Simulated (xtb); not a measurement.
xtb input (GFN1-xTB):

```bash
xtb mol.xyz --gfn 1 --opt tight --chrg 0 --uhf 0
```
mol.xyz:
```
2

Ga    -0.00000000    -0.00000000    -0.40510264
F      0.00000000     0.00000000     1.39535353
```

Output:

```
-----------------------------------------------------------
     |                   =====================                   |
     |                           x T B                           |
     |                   =====================                   |
     |                         S. Grimme                         |
     |          Mulliken Center for Theoretical Chemistry        |
     |                    University of Bonn                     |
      -----------------------------------------------------------

   xtb is free software: you can redistribute it and/or modify it under
   the terms of the GNU Lesser General Public License as published by
   the Free Software Foundation, either version 3 of the License, or
   (at your option) any later version.

   xtb is distributed in the hope that it will be useful,
   but WITHOUT ANY WARRANTY; without even the implied warranty of
   MERCHANTABILITY or FITNESS FOR A PARTICULAR PURPOSE.  See the
   GNU Lesser General Public License for more details.

   Cite this work as:
   * C. Bannwarth, E. Caldeweyher, S. Ehlert, A. Hansen, P. Pracht,
     J. Seibert, S. Spicher, S. Grimme, WIREs Comput. Mol. Sci., 2020, 11,
     e01493. DOI: 10.1002/wcms.1493

   for GFN2-xTB:
   * C. Bannwarth, S. Ehlert and S. Grimme., J. Chem. Theory Comput., 2019,
     15, 1652-1671. DOI: 10.1021/acs.jctc.8b01176
   for GFN1-xTB:
   * S. Grimme, C. Bannwarth, P. Shushkov, J. Chem. Theory Comput., 2017,
     13, 1989-2009. DOI: 10.1021/acs.jctc.7b00118
   for GFN0-xTB:
   * P. Pracht, E. Caldeweyher, S. Ehlert, S. Grimme, ChemRxiv, 2019, preprint.
     DOI: 10.26434/chemrxiv.8326202.v1
   for GFN-FF:
   * S. Spicher and S. Grimme, Angew. Chem. Int. Ed., 2020, 59, 15665-15673.
     DOI: 10.1002/anie.202004239

   for ALPB and GBSA implicit solvation:
   * S. Ehlert, M. Stahn, S. Spicher, S. Grimme, J. Chem. Theory Comput.,
     2021, 17, 4250-4261. DOI: 10.1021/acs.jctc.1c00471

   for ddCOSMO and CPCM-X implicit solvation:
   * M. Stahn, S. Ehlert, S. Grimme, J. Phys. Chem. A,
     2023, XX, XXXX-XXXX. DOI: 10.1021/acs.jpca.3c04382

   for DFT-D4:
   * E. Caldeweyher, C. Bannwarth and S. Grimme, J. Chem. Phys., 2017,
     147, 034112. DOI: 10.1063/1.4993215
   * E. Caldeweyher, S. Ehlert, A. Hansen, H. Neugebauer, S. Spicher,
     C. Bannwarth and S. Grimme, J. Chem. Phys., 2019, 150, 154122.
     DOI: 10.1063/1.5090222
   * E. Caldeweyher, J.-M. Mewes, S. Ehlert and S. Grimme, Phys. Chem. Chem. Phys.
     2020, 22, 8499-8512. DOI: 10.1039/D0CP00502A

   for sTDA-xTB:
   * S. Grimme and C. Bannwarth, J. Chem. Phys., 2016, 145, 054103.
     DOI: 10.1063/1.4959605

   in the mass-spec context:
   * V. Asgeirsson, C. Bauer and S. Grimme, Chem. Sci., 2017, 8, 4879.
[...]
         #    Occupation            Energy/Eh            Energy/eV
      -------------------------------------------------------------
         1        2.0000           -0.7342627             -19.9803
         2        2.0000           -0.5073252             -13.8050
         3        2.0000           -0.4473621             -12.1733
         4        2.0000           -0.4473621             -12.1733
         5        2.0000           -0.4154250             -11.3043 (HOMO)
         6                         -0.1711600              -4.6575 (LUMO)
         7                         -0.1711600              -4.6575
         8                         -0.0893589              -2.4316
         9                         -0.0893589              -2.4316
        10                         -0.0873205              -2.3761
       ...                                ...                  ...
        13                          0.1074543               2.9240
      -------------------------------------------------------------
                  HL-Gap            0.2442650 Eh            6.6468 eV
             Fermi-level           -0.2932925 Eh           -7.9809 eV

 SCC (total)                   0 d,  0 h,  0 min,  0.001 sec
 SCC setup                      ...        0 min,  0.000 sec (  4.066%)
 Dispersion                     ...        0 min,  0.000 sec (  1.304%)
 classical contributions        ...        0 min,  0.000 sec (  0.361%)
 integral evaluation            ...        0 min,  0.001 sec ( 41.775%)
 iterations                     ...        0 min,  0.000 sec ( 17.230%)
 molecular gradient             ...        0 min,  0.000 sec ( 27.011%)
 printout                       ...        0 min,  0.000 sec (  7.310%)

         :::::::::::::::::::::::::::::::::::::::::::::::::::::
         ::                     SUMMARY                     ::
         :::::::::::::::::::::::::::::::::::::::::::::::::::::
         :: total energy              -6.507929214016 Eh    ::
         :: gradient norm              0.000108638116 Eh/a0 ::
         :: HOMO-LUMO gap              6.646789777672 eV    ::
         ::.................................................::
         :: SCC energy                -6.509025273739 Eh    ::
         :: -> electrostatic           0.042210576153 Eh    ::
         :: repulsion energy           0.001253332361 Eh    ::
         :: dispersion energy         -0.000157272639 Eh    ::
         :: halogen bond corr.         0.000000000000 Eh    ::
         :: add. restraining           0.000000000000 Eh    ::
         :: total charge              -0.000000000000 e     ::
         :::::::::::::::::::::::::::::::::::::::::::::::::::::

           -------------------------------------------------
          |                Property Printout                |
           -------------------------------------------------

    * Orbital Energies and Occupations

         #    Occupation            Energy/Eh            Energy/eV
      -------------------------------------------------------------
         1        2.0000           -0.7342627             -19.9803
         2        2.0000           -0.5073252             -13.8050
         3        2.0000           -0.4473621             -12.1733
         4        2.0000           -0.4473621             -12.1733
         5        2.0000           -0.4154250             -11.3043 (HOMO)
         6                         -0.1711600              -4.6575 (LUMO)
         7                         -0.1711600              -4.6575
         8                         -0.0893589              -2.4316
         9                         -0.0893589              -2.4316
        10                         -0.0873205              -2.3761
        11                         -0.0637361              -1.7343
        12                         -0.0637361              -1.7343
        13                          0.1074543               2.9240
      -------------------------------------------------------------
                  HL-Gap            0.2442650 Eh            6.6468 eV
             Fermi-level           -0.2932925 Eh           -7.9809 eV

  Mulliken/CM5 charges         n(s)   n(p)   n(d)
     1Ga    0.42477  0.43511   1.960  0.473  0.143
     2F    -0.42477 -0.43511   1.804  5.620  0.000

Wiberg/Mayer (AO) data.
largest (>0.10) Wiberg bond orders for each atom

 ---------------------------------------------------------------------------
     #   Z sym  total        # sym  WBO       # sym  WBO       # sym  WBO
 ---------------------------------------------------------------------------
     1  31 Ga   1.036 --     2 F    1.036
     2   9 F    1.036 --     1 Ga   1.036
 ---------------------------------------------------------------------------

Topologies differ in total number of bonds
Writing topology from bond orders to xtbtopo.mol

 dipole moment from electron density (au)
     X       Y       Z
  -0.0000   0.0000  -1.7307  total (Debye):    4.399

           -------------------------------------------------
          |                Geometry Summary                 |
           -------------------------------------------------

      molecular mass/u    :       88.7214692
   center of mass at/Å    :        0.0000000       0.0000000      -0.0422662
  moments of inertia/u·Å² :        0.0000000E+00   0.5276257E+02   0.5276257E+02
rotational constants/cm⁻¹ :             Infinity   0.3194998E+00   0.3194998E+00

optimized geometry written to: xtbopt.xyz

           -------------------------------------------------
          | TOTAL ENERGY               -6.507929214016 Eh   |
          | GRADIENT NORM               0.000108638116 Eh/α |
          | HOMO-LUMO GAP               6.646789777672 eV   |
           -------------------------------------------------

------------------------------------------------------------------------
------------------------------------------------------------------------
 total:
Note: The following floating-point exceptions are signalling: IEEE_DIVIDE_BY_ZERO IEEE_DENORMAL
normal termination of xtb
 SCF:
 ANC optimizer:
```
